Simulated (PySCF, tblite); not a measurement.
Isomers of C5H7O2S (doublet state). Computed with GFN2-xTB (tblite): harmonic, unscaled wavenumbers at the GFN2-xTB geometry, gas phase. Against measured fundamentals such values can be off by several per cent, at times by over 20. One conformer each. Open shells enter through the occupations alone, without spin polarisation, and single modes of such species can be off by tens of per cent.

Electronic energies: B3LYP/pcH-1 single points on the GFN2-xTB geometries (PySCF, gas phase).

```csv
SMILES,"electronic energy, lowest = 0 (kcal/mol)"
C=[C]S(=O)(=O)CC=C,80.8
CO[C@@H]1S[CH]CC1=O,0.0
C=C[CH]S(=O)(=O)C=C,52.8
COC1=C([S@](C)=O)[CH]1,86.5
[H]/[C]=C\CS(=O)(=O)C=C,81.1
C[C@H]1C=[C]CS1(=O)=O,59.2
```

Question: How do GFN2-xTB zero-point energies change the relative energies?

Answer: 
```json
{"SMILES": "CO[C@@H]1S[CH]CC1=O", "ZPE (kcal/mol)": "68.1", "of it from modes above 1550 cm⁻¹": "32.2", "electronic (kcal/mol)": "0.0", "with ZPE, lowest = 0 (kcal/mol)": "0.0", "lowest mode (cm⁻¹)": "49", "rings": "1"}
{"SMILES": "C=C[CH]S(=O)(=O)C=C", "ZPE (kcal/mol)": "66.4", "of it from modes above 1550 cm⁻¹": "33.5", "electronic (kcal/mol)": "52.8", "with ZPE, lowest = 0 (kcal/mol)": "51.1", "lowest mode (cm⁻¹)": "41", "rings": "0"}
{"SMILES": "C[C@H]1C=[C]CS1(=O)=O", "ZPE (kcal/mol)": "68.7", "of it from modes above 1550 cm⁻¹": "32.8", "electronic (kcal/mol)": "59.2", "with ZPE, lowest = 0 (kcal/mol)": "59.8", "lowest mode (cm⁻¹)": "27", "rings": "1"}
{"SMILES": "C=[C]S(=O)(=O)CC=C", "ZPE (kcal/mol)": "66.1", "of it from modes above 1550 cm⁻¹": "35.4", "electronic (kcal/mol)": "80.8", "with ZPE, lowest = 0 (kcal/mol)": "78.9", "lowest mode (cm⁻¹)": "27", "rings": "0"}
{"SMILES": "[H]/[C]=C\\CS(=O)(=O)C=C", "ZPE (kcal/mol)": "66.0", "of it from modes above 1550 cm⁻¹": "35.7", "electronic (kcal/mol)": "81.1", "with ZPE, lowest = 0 (kcal/mol)": "79.0", "lowest mode (cm⁻¹)": "37", "rings": "0"}
{"SMILES": "COC1=C([S@](C)=O)[CH]1", "ZPE (kcal/mol)": "66.6", "of it from modes above 1550 cm⁻¹": "33.3", "electronic (kcal/mol)": "86.5", "with ZPE, lowest = 0 (kcal/mol)": "85.1", "lowest mode (cm⁻¹)": "20", "rings": "1"}
```

The zero-point energies span 2.7 kcal/mol, from `[H]/[C]=C\CS(=O)(=O)C=C` to `C[C@H]1C=[C]CS1(=O)=O`. The order is unchanged.

Question: And how do the electronic energies of GFN2-xTB itself compare?

Answer: `CO[C@@H]1S[CH]CC1=O` 0.0; `C=C[CH]S(=O)(=O)C=C` 46.7; `C[C@H]1C=[C]CS1(=O)=O` 25.4; `C=[C]S(=O)(=O)CC=C` 66.4; `[H]/[C]=C\CS(=O)(=O)C=C` 71.7; `COC1=C([S@](C)=O)[CH]1` 64.4 kcal/mol, lowest = 0. Against the energies above, taken from the same isomer `CO[C@@H]1S[CH]CC1=O`, the largest difference is 33.8 kcal/mol.

Question: What do entropy and thermal enthalpy add at 298.15 K and 1 bar (rigid rotor, harmonic oscillator, one conformer each)?

Answer: 
| SMILES | point group | symmetry number | S (cal/(mol K)) | H − H(0) (kcal/mol) | ZPE + H − H(0) − TS (kcal/mol) |
| --- | --- | --- | --- | --- | --- |
| CO[C@@H]1S[CH]CC1=O | C1 | 1 | 95.2 | 6.24 | 45.9 |
| C=C[CH]S(=O)(=O)C=C | C1 | 1 | 98.1 | 6.64 | 43.8 |
| C[C@H]1C=[C]CS1(=O)=O | C1 | 1 | 92.4 | 5.95 | 47.1 |
| C=[C]S(=O)(=O)CC=C | C1 | 1 | 102.1 | 6.87 | 42.6 |
| [H]/[C]=C\CS(=O)(=O)C=C | C1 | 1 | 99.4 | 6.75 | 43.1 |

S holds R ln(2S + 1) for the spin.

Not tabulated: `COC1=C([S@](C)=O)[CH]1` (lowest mode only 20 cm⁻¹).

Wall-clock times with 15 atoms in the input: PySCF (6 runs), 79 s to 2.1 min each. They ran on one thread of various Arm Neoverse and Intel Xeon processors. Each time covers all that its run computed. The hosts were shared, so the times are rough.
